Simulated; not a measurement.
`BB[SiH3]` + `FBCF` → `BCBF` + `FB[SiH3]`  (redistribution)

Program: an electronic-structure code. Geometries: PBE0-D4/def2-TZVP. ΔE: electronic, gas phase. CCSD(T)/CBS is the MP2 limit (def2-TZVPP, def2-QZVPP) plus CCSD(T) − MP2 in def2-TZVPP, frozen cores. DFT in def2-TZVPP. Each species was taken in one conformer, which may not be the lowest.

CCSD(T)/CBS gives -2.61 eV.

Question: Another level gave -2.39 eV. Which?
A. r2SCANh-D4/def2-TZVPP
B. PBE-QIDH/def2-TZVPP
C. PBE-D4/def2-TZVPP
D. LDA (SPW92)/def2-TZVPP

Answer: C. PBE-D4 -2.39, r2SCANh-D4 -2.50, PBE-QIDH -2.62, LDA (SPW92) -2.45 eV.

Largest T1 diagnostic among the species: 0.015.

In def2-TZVPP, CCSD(T) changes the Hartree–Fock value by −0.04 eV (the triples alone add −0.01 eV) and MP2 changes it by −0.18 eV. From BLYP to BHLYP (50 % exact exchange), in def2-TZVPP and without D4, ΔE moves by −0.13 eV. At CCSD(T), def2-SVP lies −0.12 eV from the extrapolated value and def2-TZVPP −0.01 eV.

CCSD(T)/CBS has its own doubt, a few kJ/mol and more with outer-core shells, so smaller differences from it don't rank the levels.

Wall times of runs on species here (7 to 9 atoms): CCSD(T)/def2-SVP single point (4 runs), 1.1 to 2.5 s each; PBE0-D4/def2-TZVP vibrational analysis (4 runs), 35 to 83 s each. They ran on 2 threads of various Arm Neoverse and Intel Xeon processors (where recorded). Some hosts were shared, and the program was a development build.
